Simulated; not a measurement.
The numbers below are computed, except where a source is named.
All-electron atom: Rn62+ in [Ar] 3d6. Code: a radial shooting solver on a logarithmic mesh with Libxc functionals. Model: scalar-relativistic Kohn-Sham, LDA (Slater exchange, VWN5 correlation), spin-polarised, spherical densities, finite nucleus; open shells are filled with parallel spins first (spin-orbit coupling, left out, can overturn this in heavy ions); Fermi nuclear charge, rms radius 5.6915 fm.

Unscreened Slater integrals over Kohn-Sham orbitals (hartree). They are taken over the spin-up orbitals.

integral,value
"F0(3d,3d)",6.3838
"F2(3d,3d)",3.2951
"F4(3d,3d)",2.1305
"F0(3d,3p)",5.9383
"F2(3d,3p)",2.8499
"G1(3d,3p)",3.0445
"G3(3d,3p)",2.0378
"F0(3d,3s)",5.9560
"G2(3d,3s)",2.4348
"F0(3p,3p)",5.6849
"F2(3p,3p)",2.8354
"F0(3p,3s)",5.6888
"G1(3p,3s)",3.7080
"F0(3s,3s)",5.7056

Derived for the open shells (J is the average intra-shell exchange parameter used in DFT+U). 3d: Racah B = F2/49 - 5 F4/441 = 0.04309 hartree, C = 35 F4/441 = 0.1691 hartree, C/B = 3.92, F4/F2 = 0.647, J = (F2 + F4)/14 = 0.3875 hartree.

Cost: the calculation behind this needed 0.13 s (wall time) on one thread (processor not recorded).
